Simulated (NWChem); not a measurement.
```tsv
	SMILES	formula	geometry optimised at
A	FC(Cl)F	CHClF2	PBE0/def2-SVP
B	C1CCCC=1	C5H8	PBE0/def2-SVP
C	ClBr	BrCl	PBE0/def2-SVP
D	O=S(F)F	SOF2	PBE0/def2-SVP
```

### Question
Rank by dipole moment, lowest first, as NWChem gives it at B3LYP/6-31G*. Flexible species stand in one conformer each, which need not be the lowest.

### Answer
B (0.14 D), C (0.57 D), A (1.40 D), D (1.78 D)
